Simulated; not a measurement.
`N[Si@H](F)N[Si@@H](N)Cl` + `CNC` → `CN(C)[SiH](N)F` + `N[SiH](N)Cl`  (ligand exchange at the Si–N bond)

Program: an electronic-structure code. Geometries: PBE0-D4/def2-TZVP. ΔE: electronic, gas phase. CCSD(T)/CBS is the MP2 limit (def2-TZVPP, def2-QZVPP) plus CCSD(T) − MP2 in def2-TZVPP, frozen cores. Functionals use def2-TZVPP. B3LYP here is the variant with VWN-RPA as its local correlation; programs differ in this. Each species was taken in one conformer, which may not be the lowest.

```json
{"level": "PBE-D4", "ΔE (kJ/mol)": "1.2", "difference from CCSD(T)/CBS": "-1.8"}
{"level": "r2SCAN-D4", "ΔE (kJ/mol)": "3.5", "difference from CCSD(T)/CBS": "0.5"}
{"level": "PBE0-D4", "ΔE (kJ/mol)": "3.1", "difference from CCSD(T)/CBS": "0.1"}
{"level": "B3LYP-D4", "ΔE (kJ/mol)": "3.4", "difference from CCSD(T)/CBS": "0.4"}
{"level": "ωB97X-V", "ΔE (kJ/mol)": "3.2", "difference from CCSD(T)/CBS": "0.2"}
{"level": "ωB97M-V", "ΔE (kJ/mol)": "2.9", "difference from CCSD(T)/CBS": "-0.1"}
{"level": "B2PLYP", "ΔE (kJ/mol)": "2.8", "difference from CCSD(T)/CBS": "-0.2"}
{"level": "PBE", "ΔE (kJ/mol)": "1.0", "difference from CCSD(T)/CBS": "-2.0"}
{"level": "r2SCAN", "ΔE (kJ/mol)": "3.2", "difference from CCSD(T)/CBS": "0.2"}
{"level": "PBE0", "ΔE (kJ/mol)": "2.6", "difference from CCSD(T)/CBS": "-0.4"}
{"level": "B3LYP", "ΔE (kJ/mol)": "3.0", "difference from CCSD(T)/CBS": "0.0"}
{"level": "HF/def2-TZVPP", "ΔE (kJ/mol)": "10.8", "difference from CCSD(T)/CBS": "7.8"}
{"level": "MP2/def2-TZVPP", "ΔE (kJ/mol)": "1.9", "difference from CCSD(T)/CBS": "-1.1"}
{"level": "SCS-MP2/def2-TZVPP", "ΔE (kJ/mol)": "3.7", "difference from CCSD(T)/CBS": "0.7"}
{"level": "CCSD/def2-TZVPP", "ΔE (kJ/mol)": "4.7", "difference from CCSD(T)/CBS": "1.7"}
{"level": "CCSD(T)/def2-TZVPP", "ΔE (kJ/mol)": "3.7", "difference from CCSD(T)/CBS": "0.7"}
{"level": "HF/def2-QZVPP", "ΔE (kJ/mol)": "10.9", "difference from CCSD(T)/CBS": "7.9"}
{"level": "MP2/def2-QZVPP", "ΔE (kJ/mol)": "1.5", "difference from CCSD(T)/CBS": "-1.5"}
{"level": "SCS-MP2/def2-QZVPP", "ΔE (kJ/mol)": "3.3", "difference from CCSD(T)/CBS": "0.3"}
{"level": "HF/CBS(def2)", "ΔE (kJ/mol)": "10.9", "difference from CCSD(T)/CBS": "7.9"}
{"level": "MP2/CBS(def2)", "ΔE (kJ/mol)": "1.2", "difference from CCSD(T)/CBS": "-1.8"}
{"level": "CCSD/CBS(def2)", "ΔE (kJ/mol)": "3.9", "difference from CCSD(T)/CBS": "0.9"}
{"level": "CCSD(T)/CBS", "ΔE (kJ/mol)": "3.0", "difference from CCSD(T)/CBS": "0"}
```

Largest T1 diagnostic among the species: 0.011.

In def2-TZVPP, CCSD(T) changes the Hartree–Fock value by −7.0 kJ/mol (the triples alone add −0.9 kJ/mol) and MP2 changes it by −8.9 kJ/mol.

CCSD(T)/CBS has its own doubt, a few kJ/mol and more with outer-core shells, so smaller differences from it don't rank the levels.

Wall times of runs on species here (9 to 15 atoms): PBE-D4/def2-TZVPP single point (4 runs), 1.8 to 12 s each on 2 threads, plus one NVIDIA H100 GPU for 2 of the runs; r2SCAN-D4/def2-TZVPP single point (4 runs), 2.5 to 14 s each on 2 threads, plus one NVIDIA H100 GPU for 2 of the runs; wB97X-V/def2-TZVPP single point (4 runs), 3 to 12 s each on 2 threads, plus one NVIDIA H100 GPU for 2 of the runs; wB97M-V/def2-TZVPP single point (4 runs), 3.7 to 17 s each on 2 threads, plus one NVIDIA H100 GPU for 2 of the runs; CCSD(T)/def2-TZVPP single point (4 runs), 6.5 s to 1.9 min each on 2 threads, plus one NVIDIA H100 GPU for 2 of the runs; PBE0-D4/def2-TZVP vibrational analysis (2 runs), 67 s to 2.4 min each on 2 threads. The processor was AMD EPYC 7R13 (where recorded). Some hosts and some GPUs were shared, so the times are rough. The program was a development build.
